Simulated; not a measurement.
A set of 12 reactions (ligand exchange), with CCSD(T)/CBS values in kJ/mol:

```
                                                                      reaction      ΔE
                                   `CO[SiH](C)O` + HCl → `C[SiH](O)Cl` + CH₃OH     1.2
      `CC([SiH3])CO` + `C[O][Al]([OH])[F]` → `C[O][Al]([F])[O][SiH3]` + `CCCO`  -117.7
                                   `BCB(B)F` + `COC(O)S` → `BSC(O)OC` + `BCBF`  -136.7
`C[O][Zr]([OH])([F])[Se]C` + `CCNC` → `CC[N](C)[Zr]([OH])([F])[O]C` + `C[SeH]`    33.0
                                    `SC[SiH2]SS` + CH₃OH → `CO[SiH2]CS` + `SS`   -38.7
                     `CO[SiH2][NH][GeH3]` + HCl → `Cl[SiH2][NH][GeH3]` + CH₃OH    -4.8
            `CO[SiH2][NH][GeH3]` + `OC(O)=S` → `OC(=S)[O][GeH3]` + `CO[SiH2]N`   -25.3
                          `[CH3][GaH][BH]CO` + NH₃ → `[CH3][GaH][NH2]` + `BCO`   -52.6
                   `FC[B](Cl)[GaH2]` + `O[SiH3]` → `[SiH3][O][GaH2]` + `FCBCl`   -89.3
                 `C[O][Al]([NH2])[NH2]` + HBr → `[NH2][Al]([NH2])[Br]` + CH₃OH   -42.5
                        `[F][GaH][O][SiH3]` + HBr → `[F][GaH][Br]` + `O[SiH3]`   -48.3
                           `OC[CH2][GaH2]` + `[AsH3]` → `[GaH2][AsH2]` + `CCO`   -49.1
```

Program: an electronic-structure code. Geometries: PBE0-D4/def2-TZVP. ΔE: electronic, gas phase. CCSD(T)/CBS is the MP2 limit (def2-TZVPP, def2-QZVPP) plus CCSD(T) − MP2 in def2-TZVPP, frozen cores. This one scheme is used for every species. DFT in def2-TZVPP. B3LYP here is the variant with VWN-RPA as its local correlation; programs differ in this. Elements past krypton have def2 core potentials. For As, Br, Ga, Ge, Se, Zr outer-core shells are correlated without core-valence functions, which leaves a few kJ/mol of doubt a bond. Scalar relativity is left out up to krypton. Each species was taken in one conformer, which may not be the lowest. Close contacts that the SMILES don't draw, and that count in the energies: O···Ga 2.46 Å in `[CH3][GaH][BH]CO`; O···B 1.68 Å in `BCO`; Ga···O 2.21 Å in `OC[CH2][GaH2]`.

Give the mean, mean absolute and largest difference (level minus CCSD(T)/CBS, kJ/mol) for: PBE-D4, r2SCAN-D4, B3LYP-D4, ωB97M-V, PBE0, HF/def2-TZVPP, MP2/def2-TZVPP, SCS-MP2/def2-TZVPP, HF/def2-QZVPP, MP2/def2-QZVPP, SCS-MP2/def2-QZVPP, HF/CBS(def2), MP2/CBS(def2), CCSD/CBS(def2). (An estimate is asked.)

The program gave:
```csv
level,mean,mean absolute,largest
PBE-D4,0.3,6.2,15.2
r2SCAN-D4,-1.6,2.3,-6.0
B3LYP-D4,-1.0,3.5,-8.5
ωB97M-V,-0.7,1.4,-3.9
PBE0,-1.4,6.0,-12.0
HF/def2-TZVPP,-5.2,13.2,-35.0
MP2/def2-TZVPP,-1.7,3.2,-10.3
SCS-MP2/def2-TZVPP,-1.8,4.5,-13.9
HF/def2-QZVPP,-5.5,13.5,-37.2
MP2/def2-QZVPP,-2.1,2.9,-9.8
SCS-MP2/def2-QZVPP,-2.2,3.4,-12.0
HF/CBS(def2),-5.5,13.6,-37.6
MP2/CBS(def2),-2.3,3.5,-8.8
CCSD/CBS(def2),-0.2,2.0,5.6
```

The largest T1 diagnostic in the set is 0.016, for `OC(O)=S` (customary mark 0.02).

CCSD(T)/CBS is a level of theory with its own doubt, and the functionals carry their triple-zeta basis error, so these figures describe this set and don't rank the functionals.

Wall-clock times of runs on species here (2 to 21 atoms): PBE0-D4/def2-TZVPP single point (41 runs), 0.2 to 15 s each on 2 to 4 threads, plus one NVIDIA H100 GPU for 7 of the runs; B3LYP-D4/def2-TZVPP single point (41 runs), 0.25 to 15 s each on 2 to 4 threads, plus one NVIDIA H100 GPU for 7 of the runs; B97M-V/def2-TZVPP single point (31 runs), 0.7 to 14 s each on 2 to 4 threads, plus one NVIDIA H100 GPU for 2 of the runs; MP2/def2-QZVPP single point (33 runs), 3.4 to 51 s each on 2 to 4 threads, plus one NVIDIA H100 GPU for 7 of the runs; PBE0-D4/def2-TZVP relaxation (41 runs), 0.65 s to 2.6 min each on 2 to 4 threads, plus one NVIDIA H100 GPU for 9 of the runs; PBE0-D4/def2-TZVP vibrational analysis (30 runs), 1.5 s to 5.1 min each on 2 to 4 threads, plus one NVIDIA H100 GPU for 2 of the runs. They ran on various AMD EPYC, Arm Neoverse and Intel Xeon processors (where recorded). Some hosts and some GPUs were shared, so the times are rough. The program was a development build.
